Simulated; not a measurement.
`c1sc(-c2sc(-c3sc(-c4sc(-c5sc(-c6sc(-c7scc8c7OCCO8)c7c6OCCO7)c6c5OCCO6)c5c4OCCO5)c4c3OCCO4)c3c2OCCO3)c2c1OCCO2`. Total charge 0; triplet. Geometry r2SCAN-D4/def2-SVP, that of the neutral singlet.

Cartesian coordinates in Å:
```
C 10.363 2.245 -3.336
S 8.689 2.653 -3.226
C 8.202 1.294 -4.213
C 6.819 1.031 -4.510
S 5.563 1.238 -3.311
C 4.305 0.693 -4.400
C 2.929 0.642 -3.995
S 2.466 0.133 -2.387
C 0.761 0.378 -2.698
C -0.216 0.159 -1.672
S 0.157 0.505 0.006
C -1.414 -0.043 0.559
C -1.793 -0.043 1.936
S -3.361 -0.594 2.495
C -2.979 -0.255 4.173
C -3.944 -0.483 5.208
S -5.656 -0.247 4.911
C -6.096 -0.744 6.533
C -7.452 -0.777 6.993
S -7.894 -1.226 8.629
C -9.579 -0.981 8.328
C -9.803 -0.572 7.034
C -8.599 -0.457 6.277
O -8.583 -0.064 4.975
C -9.804 0.562 4.590
C -10.991 -0.246 5.079
O -11.024 -0.293 6.502
C -4.947 -1.050 7.252
C -3.740 -0.916 6.513
O -2.529 -1.244 7.033
C -2.645 -2.018 8.222
C -3.685 -1.424 9.152
O -4.974 -1.469 8.546
C -1.687 0.248 4.278
C -1.025 0.352 3.027
O 0.243 0.828 2.901
C 0.925 0.876 4.151
C 0.028 1.479 5.215
O -1.115 0.660 5.439
C -2.176 -0.444 -0.534
C -1.507 -0.345 -1.783
O -2.071 -0.763 -2.945
C -3.211 -1.585 -2.724
C -4.117 -0.980 -1.669
O -3.444 -0.921 -0.414
C 0.578 0.803 -4.009
C 1.795 0.950 -4.736
O 1.830 1.431 -6.004
C 0.553 1.390 -6.629
C -0.510 1.943 -5.700
O -0.630 1.136 -4.534
C 4.859 0.359 -5.629
C 6.267 0.573 -5.697
O 6.980 0.365 -6.833
C 6.292 -0.478 -7.750
C 4.848 -0.039 -7.902
O 4.152 -0.157 -6.667
C 9.321 0.574 -4.606
C 10.547 1.125 -4.114
O 11.756 0.560 -4.378
C 11.686 -0.387 -5.440
C 10.493 -1.304 -5.260
O 9.276 -0.569 -5.338
H 11.128 2.835 -2.835
H -10.321 -1.152 9.107
H -9.794 0.624 3.492
H -9.846 1.586 5.009
H -10.935 -1.273 4.669
H -11.936 0.215 4.756
H -2.923 -3.059 7.969
H -1.652 -2.019 8.694
H -3.756 -2.000 10.086
H -3.421 -0.377 9.392
H 1.824 1.489 3.996
H 1.230 -0.145 4.450
H -0.291 2.492 4.902
H 0.555 1.553 6.177
H -2.890 -2.595 -2.403
H -3.733 -1.667 -3.688
H -4.424 0.038 -1.976
H -5.015 -1.596 -1.516
H 0.629 1.997 -7.543
H 0.304 0.348 -6.908
H -0.250 2.981 -5.413
H -1.497 1.944 -6.185
H 6.827 -0.404 -8.708
H 6.332 -1.526 -7.396
H 4.319 -0.678 -8.624
H 4.809 1.010 -8.254
H 12.626 -0.956 -5.417
H 11.608 0.141 -6.410
H 10.455 -2.061 -6.057
H 10.560 -1.818 -4.281
```

Single mean-field runs in def2-SVP are fitted with def2-universal-jkfit. At PBE0-D4/def2-SVP a singlet of charge 0 lies 1.78 eV below the triplet at the same geometry.

Problem. Estimate the α-spin orbital energies around the gap (eV) with PBE-D4/def2-SVP, PBE0-D4/def2-SVP.

Solution. 
```csv
orbital,PBE-D4/def2-SVP,PBE0-D4/def2-SVP
HOMO−5,-4.83,-6.09
HOMO−4,-4.79,-6.03
HOMO−3,-4.54,-5.69
HOMO−2,-4.13,-5.13
HOMO−1,-3.71,-4.69
HOMO,-2.08,-2.65
LUMO,-1.60,-1.18
LUMO+1,-1.23,-0.76
LUMO+2,-0.80,-0.19
LUMO+3,-0.52,0.28
LUMO+4,-0.15,0.61
LUMO+5,-0.11,0.85
β HOMO,-3.99,-4.83
β LUMO,-3.45,-3.22
```

Wall time of the runs with 93 atoms in the input: PBE-D4/def2-SVP single point, 10 s; PBE0-D4/def2-SVP single point, 21 s. They ran on one NVIDIA H100 GPU, with 10 threads of AMD EPYC 7R13. Launch command: `dft run in.yaml --threads 10 --pin off --events-out ev --progress --plain --max-ram 110592MiB --backend cuda --devices 0, --max-vram 75GiB`. The times give a sense of scale, and aren't a controlled comparison. The hosts were shared, and the program was a development build.
